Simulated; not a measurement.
One change: `C[O][Y]([NH2])[NH2]` becomes `[NH2][Y]([NH2])[F]`.

PBE0-D4/def2-TZVP geometries, multiplicity 1. Each molecule was computed in one conformer, which needn't be the lowest.

Elements past krypton have def2 core potentials.

```
                                          property  `C[O][Y]([NH2])[NH2]`
                LUMO energy (PBE0/def2-TZVPP) / eV                  -1.23
               HOMO energy (B3LYP/def2-TZVPP) / eV                  -6.18
size of the dipole moment (ωB97M-V/def2-TZVPP) / D                   0.12
             HOMO–LUMO gap (B3LYP/def2-TZVPP) / eV                   4.62
             LUMO energy (ωB97M-V/def2-TZVPP) / eV                  -0.01
  size of the dipole moment (B3LYP/def2-TZVPP) / D                   0.14
```

(1) What does the change do to each property? (Estimate.)

Answers

(1) Computed: 
```
                                          property  `[NH2][Y]([NH2])[F]`  shift
                LUMO energy (PBE0/def2-TZVPP) / eV                 -1.48  -0.25
               HOMO energy (B3LYP/def2-TZVPP) / eV                 -6.51  -0.33
size of the dipole moment (ωB97M-V/def2-TZVPP) / D                  2.05   1.93
             HOMO–LUMO gap (B3LYP/def2-TZVPP) / eV                  4.69   0.07
             LUMO energy (ωB97M-V/def2-TZVPP) / eV                 -0.23  -0.22
  size of the dipole moment (B3LYP/def2-TZVPP) / D                  2.12   1.98
```

With PBE0 the HOMO falls by 0.33 eV and the LUMO falls by 0.25 eV, so the gap widens by about 0.08 eV. PBE moves the HOMO by -0.32 eV and ωB97M-V by -0.32 eV. Dipoles are sizes alone; their direction can turn.

B3LYP here is the variant with VWN-RPA as its local correlation; programs differ in this.

Wall times of runs on species here (8 to 12 atoms): PBE0-D4/def2-TZVPP single point (2 runs), 2.1 to 8.5 s each; B97M-V/def2-TZVPP single point (2 runs), 7 to 22 s each; wB97M-V/def2-TZVPP single point (2 runs), 9 to 37 s each; PBE0-D4/def2-TZVP relaxation (2 runs), 21 s to 3.3 min each; PBE0-D4/def2-TZVP vibrational analysis (2 runs), 65 s to 7 min each. They ran on 4 threads of AMD EPYC (where recorded). Some hosts were shared, so the times are rough. The program was a development build.
